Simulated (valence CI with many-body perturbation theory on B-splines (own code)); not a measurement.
**No⁵²⁺: M1 decay**

Calculated by configuration interaction combined with many-body perturbation theory (CI+MBPT): four valence electrons over a frozen Dirac-Fock core [Kr] 4d10, a basis of 7 s, 7 p, 7 d, 7 f, 4 g, 2 h functions for each j, with the one-electron correlation potential Σ1 (screened to all orders), the two-electron term Σ2, the three-electron term Σ3, Breit, model QED; selected single and double excitations, second order for the rest, scaled by the run's own slope (own B-spline code, finite nucleus).

No measured spectrum was set against this ion. As an estimate, large intervals hold to a few tenths of a per cent, small ones and those within an open d or f shell to about a per cent. The list stops below the first excitations out of the core.

Lines 51 to 100 of 120 in falling wavelength, among levels below 290.95 eV, chosen from the decays that carry over 1 % of a level's rate. Wavelengths and rates use the calculated energies. S is in atomic units (e²a₀⁴ for E2 and M2, e²a₀⁶ for E3), for M1 in squared Bohr magnetons. Weak lines are less certain than strong ones. Lines between different terms over intervals too small for the method are left out, as are lines whose strength nearly cancels.

Levels are named by their leading jj configuration (3d3/2^4 stands for four electrons in 3d with j = 3/2), which in mixed levels can hold well under half, so a name can repeat and another be missing. Letters in brackets count levels of one name in rising energy.

| λ vac (Å) | Upper | Lower | Type | A (s⁻¹) | S (a.u.) |
| --- | --- | --- | --- | --- | --- |
| 568.3 | (4f5/2^2 4f7/2^2) J=7 [a] | (4f5/2^3 4f7/2) J=7 | M1 | 7.25e+04 | 7.39e+00 |
| 554.8 | (4f5/2^3 4f7/2) J=6 [b] | (4f5/2^3 4f7/2) J=5 [a] | M1 | 3.67e+03 | 3.02e-01 |
| 553.2 | (4f5/2^3 4f7/2) J=3 [a] | (4f5/2^4) J=2 | M1 | 7.61e+03 | 3.34e-01 |
| 551.6 | (4f5/2^2 4f7/2^2) J=3 [a] | (4f5/2^3 4f7/2) J=2 [b] | M1 | 1.55e+04 | 6.75e-01 |
| 550.3 | (4f5/2^2 4f7/2^2) J=4 [a] | (4f5/2^3 4f7/2) J=3 [b] | M1 | 4.71e+03 | 2.62e-01 |
| 548.3 | (4f5/2^2 4f7/2^2) J=8 [a] | (4f5/2^3 4f7/2) J=8 | M1 | 1.16e+05 | 1.20e+01 |
| 543.1 | (4f5/2^2 4f7/2^2) J=7 [a] | (4f5/2^3 4f7/2) J=6 [a] | M1 | 1.17e+05 | 1.04e+01 |
| 542.5 | (4f5/2^3 4f7/2) J=2 [a] | (4f5/2^4) J=2 | M1 | 8.42e+04 | 2.49e+00 |
| 541.2 | (4f5/2^2 4f7/2^2) J=4 [b] | (4f5/2^3 4f7/2) J=5 [b] | M1 | 1.49e+04 | 7.87e-01 |
| 532.6 | (4f5/2^2 4f7/2^2) J=8 [a] | (4f5/2^3 4f7/2) J=7 | M1 | 5.38e+04 | 5.13e+00 |
| 526.0 | (4f5/2^2 4f7/2^2) J=2 [a] | (4f5/2^3 4f7/2) J=3 [b] | M1 | 6.05e+04 | 1.63e+00 |
| 523.2 | (4f5/2^3 4f7/2) J=3 [b] | (4f5/2^4) J=2 | M1 | 1.88e+05 | 6.99e+00 |
| 522.7 | (4f5/2^2 4f7/2^2) J=1 [a] | (4f5/2^3 4f7/2) J=2 [b] | M1 | 9.73e+04 | 1.55e+00 |
| 520.6 | (4f5/2^2 4f7/2^2) J=4 [a] | (4f5/2^3 4f7/2) J=3 [a] | M1 | 8.25e+04 | 3.88e+00 |
| 517.8 | (4f5/2^2 4f7/2^2) J=5 [b] | (4f5/2^3 4f7/2) J=5 [b] | M1 | 7.11e+04 | 4.02e+00 |
| 516.9 | (4f5/2^2 4f7/2^2) J=3 [a] | (4f5/2^3 4f7/2) J=3 [b] | M1 | 7.38e+03 | 2.65e-01 |
| 513.4 | (4f5/2^2 4f7/2^2) J=6 [b] | (4f5/2^3 4f7/2) J=5 [b] | M1 | 5.11e+04 | 3.33e+00 |
| 513.3 | (4f5/2^2 4f7/2^2) J=2 [b] | (4f5/2^3 4f7/2) J=2 [b] | M1 | 1.48e+05 | 3.72e+00 |
| 499.3 | (4f5/2^2 4f7/2^2) J=3 [a] | (4f5/2^3 4f7/2) J=2 [a] | M1 | 1.55e+05 | 5.00e+00 |
| 498.8 | (4f5/2^2 4f7/2^2) J=2 [a] | (4f5/2^3 4f7/2) J=3 [a] | M1 | 5.54e+04 | 1.27e+00 |
| 492.4 | (4f5/2^3 4f7/2) J=5 [c] | (4f5/2^3 4f7/2) J=5 [a] | M1 | 2.61e+03 | 1.27e-01 |
| 491.8 | (4f5/2^3 4f7/2) J=2 [b] | (4f5/2^4) J=2 | M1 | 3.13e+04 | 6.90e-01 |
| 490.6 | (4f5/2^2 4f7/2^2) J=3 [a] | (4f5/2^3 4f7/2) J=3 [a] | M1 | 8.43e+04 | 2.58e+00 |
| 490.1 | (4f5/2^2 4f7/2^2) J=4 [c] | (4f5/2^3 4f7/2) J=5 [b] | M1 | 3.48e+03 | 1.37e-01 |
| 487.1 | (4f5/2^2 4f7/2^2) J=6 [a] | (4f5/2^3 4f7/2) J=5 [a] | M1 | 3.29e+05 | 1.83e+01 |
| 485.4 | (4f5/2^3 4f7/2) J=4 [a] | (4f5/2^4) J=4 | M1 | 1.56e+05 | 5.94e+00 |
| 485.1 | (4f5/2^2 4f7/2^2) J=5 [a] | (4f5/2^3 4f7/2) J=6 [a] | M1 | 9.97e+03 | 4.64e-01 |
| 483.1 | (4f5/2^2 4f7/2^2) J=2 [b] | (4f5/2^3 4f7/2) J=3 [b] | M1 | 2.33e+04 | 4.87e-01 |
| 467.7 | (4f5/2^2 4f7/2^2) J=2 [b] | (4f5/2^3 4f7/2) J=2 [a] | M1 | 7.00e+04 | 1.33e+00 |
| 465.4 | (4f5/2^2 4f7/2^2) J=2 [a] | (4f5/2^3 4f7/2) J=1 [a] | M1 | 1.82e+05 | 3.39e+00 |
| 464.4 | (4f5/2^2 4f7/2^2) J=2 [c] | (4f5/2^3 4f7/2) J=2 [b] | M1 | 1.98e+04 | 3.68e-01 |
| 462.3 | (4f5/2^2 4f7/2^2) J=9 | (4f5/2^3 4f7/2) J=8 | M1 | 1.27e+05 | 8.86e+00 |
| 460.9 | (4f5/2^2 4f7/2^2) J=4 [b] | (4f5/2^3 4f7/2) J=3 [b] | M1 | 5.91e+04 | 1.93e+00 |
| 457.2 | (4f5/2^2 4f7/2^2) J=4 [a] | (4f5/2^3 4f7/2) J=4 [a] | M1 | 2.15e+05 | 6.87e+00 |
| 450.0 | (4f5/2^2 4f7/2^2) J=5 [a] | (4f5/2^3 4f7/2) J=4 [a] | M1 | 1.73e+05 | 6.43e+00 |
| 443.3 | (4f5/2^2 4f7/2^2) J=3 [b] | (4f5/2^3 4f7/2) J=2 [b] | M1 | 2.48e+04 | 5.60e-01 |
| 442.3 | (4f5/2^2 4f7/2^2) J=8 [b] | (4f5/2^3 4f7/2) J=7 | M1 | 6.24e+04 | 3.41e+00 |
| 439.8 | (4f5/2^2 4f7/2^2) J=4 [b] | (4f5/2^3 4f7/2) J=3 [a] | M1 | 5.08e+04 | 1.44e+00 |
| 439.5 | (4f5/2^2 4f7/2^2) J=2 [c] | (4f5/2^3 4f7/2) J=3 [b] | M1 | 5.72e+04 | 9.00e-01 |
| 438.1 | (4f5/2^2 4f7/2^2) J=1 [a] | (4f5/2^3 4f7/2) J=1 [a] | M1 | 1.01e+05 | 9.45e-01 |
| 433.9 | (4f5/2^2 4f7/2^2) J=3 [a] | (4f5/2^3 4f7/2) J=4 [a] | M1 | 1.13e+04 | 2.39e-01 |
| 429.9 | (4f5/2^3 4f7/2) J=3 [a] | (4f5/2^4) J=4 | M1 | 5.63e+04 | 1.16e+00 |
| 426.8 | (4f5/2^2 4f7/2^2) J=2 [c] | (4f5/2^3 4f7/2) J=2 [a] | M1 | 8.71e+04 | 1.25e+00 |
| 423.3 | (4f5/2^2 4f7/2^2) J=4 [c] | (4f5/2^3 4f7/2) J=3 [b] | M1 | 2.16e+05 | 5.47e+00 |
| 420.5 | (4f5/2^2 4f7/2^2) J=3 [b] | (4f5/2^3 4f7/2) J=3 [b] | M1 | 2.17e+04 | 4.18e-01 |
| 420.4 | (4f5/2^2 4f7/2^2) J=2 [c] | (4f5/2^3 4f7/2) J=3 [a] | M1 | 8.17e+04 | 1.12e+00 |
| 417.1 | (4f5/2^2 4f7/2^2) J=6 [b] | (4f5/2^3 4f7/2) J=7 | M1 | 2.54e+03 | 8.89e-02 |
| 411.5 | (4f5/2^3 4f7/2) J=3 [b] | (4f5/2^4) J=4 | M1 | 1.10e+04 | 1.98e-01 |
| 408.8 | (4f5/2^2 4f7/2^2) J=3 [b] | (4f5/2^3 4f7/2) J=2 [a] | M1 | 2.72e+04 | 4.83e-01 |
| 406.1 | (4f5/2^2 4f7/2^2) J=5 [b] | (4f5/2^3 4f7/2) J=6 [a] | M1 | 5.06e+04 | 1.38e+00 |

Time and hardware: the calculation behind this took 2.2 min of wall time on one thread of Intel Xeon at 2.3 GHz. The host was shared, so the time is rough.
